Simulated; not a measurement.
Species: the silver ion Ag2+. Configuration: [Kr] 4d9.

Method: Dirac Kohn-Sham, LDA (Slater exchange, Perdew-Wang correlation), spin-unpolarised, spherical densities, finite nucleus; open shells fill j = l - 1/2 first; Fermi nuclear charge, rms radius 4.5454 fm; computed with a radial shooting solver on a logarithmic mesh with Libxc functionals.

Energy parts (hartree):
| part | energy |
|---|---|
| total | -5311.11740 |
| kinetic | 5556.56782 |
| electron-nucleus | -12848.10033 |
| Hartree | 2124.20053 |
| exchange-correlation | -143.78541 |

Orbitals (lengths in bohr, moments of r in powers of bohr; r(90%) holds 90 % of the orbital's charge):
orbital  occ.  eigenvalue (hartree)      <r>  r(90%)  small-component weight
1s1/2       2             -929.9651  0.03114  0.0559                2.96e-02
2s1/2       2             -137.6385   0.1347   0.209                6.19e-03
2p1/2       2             -128.0470   0.1142   0.187                6.22e-03
2p3/2       4             -121.6137   0.1192   0.194                5.96e-03
3s1/2       2             -25.89970   0.3690   0.544                1.74e-03
3p1/2       2             -22.07868   0.3604   0.544                1.69e-03
3p3/2       4             -20.94316   0.3714   0.559                1.62e-03
3d3/2       4             -14.15032   0.3440   0.545                1.51e-03
3d5/2       6             -13.92139   0.3475   0.550                1.49e-03
4s1/2       2              -4.31992   0.9091    1.32                4.48e-04
4p1/2       2              -3.11014   0.9736    1.44                3.91e-04
4p3/2       4              -2.91881    1.005    1.49                3.70e-04
4d3/2       4              -1.08410    1.302    2.06                2.29e-04
4d5/2       5              -1.06123    1.319    2.08                2.23e-04

The highest occupied level is 4d5/2 at -28.878 eV. The electron density at the nucleus is 1.451e+05 e/bohr^3. The density falls to 0.001 e/bohr^3 at r = 3.30 bohr. For comparison, the ionisation energy in NIST's Atomic Spectra Database is 34.8 eV (semi-empirical). In exact Kohn-Sham theory the highest level is minus the ionisation energy, but local and semilocal functionals leave it too shallow, through self-interaction and a potential that decays too fast; potentials with the right tail come closer.

Beside tabulated values, note that spin-unpolarised runs miss the spin-polarisation part of the exchange energy of open shells.

Timing: the calculation behind this took 0.14 s (wall time) on one thread of Arm Neoverse N1. The host was shared, so the time is rough.
